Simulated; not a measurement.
Values are calculated unless marked as measured or tabulated.
Correlation energies from several functionals, in hartree. Species: Zn+ [Ar] 3d10 4s1; Cs4+ [Kr] 4d10 5s2 5p3; Fm27+ [Xe] 4f14 5d5. Code: a radial shooting solver on a logarithmic mesh with Libxc functionals. Model: non-relativistic Kohn-Sham, exchange-only PBE, spin-polarised, spherical densities, point nucleus. Every spin shell is full or empty, so the densities are truly spherical. Functionals are evaluated on that one density, not self-consistently.

functional      Zn+     Cs4+    Fm27+
PW92        -2.6054  -5.0564  -8.6848
PBE         -1.3737  -2.8075  -4.8939
PBEsol      -1.5743  -3.1768  -5.4890
LYP         -1.3961  -2.6438  -4.2153
PW91        -1.4926  -3.0411  -5.3157
OP (B88)    -1.3475  -2.5657  -4.1691
TPSS        -1.3759  -2.8081  -4.8946
B95         -1.6451  -3.4698  -6.4274

Run times: 3 timed runs behind this took 0.15 to 0.21 s of wall time each, on one thread (processor not recorded).
